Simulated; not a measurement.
Values are calculated unless marked as measured or tabulated.
Sg VIII, configuration [Rn] 5f13. Level of theory: scalar-relativistic Kohn-Sham, PBEsol, spin-unpolarised, spherical densities, point nucleus (a radial shooting solver on a logarithmic mesh with Libxc functionals).

Unscreened Slater integrals over Kohn-Sham orbitals (hartree).

integral      value
F0(5f,5f)    1.0850
F2(5f,5f)   0.55122
F4(5f,5f)   0.36574
F6(5f,5f)   0.27094
F0(5f,6p)   0.80800
F2(5f,6p)   0.34020
G2(5f,6p)   0.18044
G4(5f,6p)   0.14143
F0(5f,6s)   0.93304
G3(5f,6s)   0.26228
F0(5f,5d)    1.1998
F2(5f,5d)   0.60094
F4(5f,5d)   0.39848
G1(5f,5d)   0.73945
G3(5f,5d)   0.46278
G5(5f,5d)   0.33274
F0(6p,6p)   0.69937
F2(6p,6p)   0.38693
F0(6p,6s)   0.76032
G1(6p,6s)   0.46051
F0(6p,5d)   0.84508
F2(6p,5d)   0.29094
G1(6p,5d)  0.081004
G3(6p,5d)  0.079496
F0(6s,6s)   0.85207
F0(6s,5d)   0.99388
G2(6s,5d)   0.17929
F0(5d,5d)    1.3619
F2(5d,5d)   0.71908
F4(5d,5d)   0.49218

Derived for the open shells (J is the average intra-shell exchange parameter used in DFT+U). 5f: F4/F2 = 0.664, F6/F2 = 0.492, J = (286 F2 + 195 F4 + 250 F6)/6435 = 0.04611 hartree.

Cost: the run behind this took 0.23 s of wall time on one thread (processor not recorded).
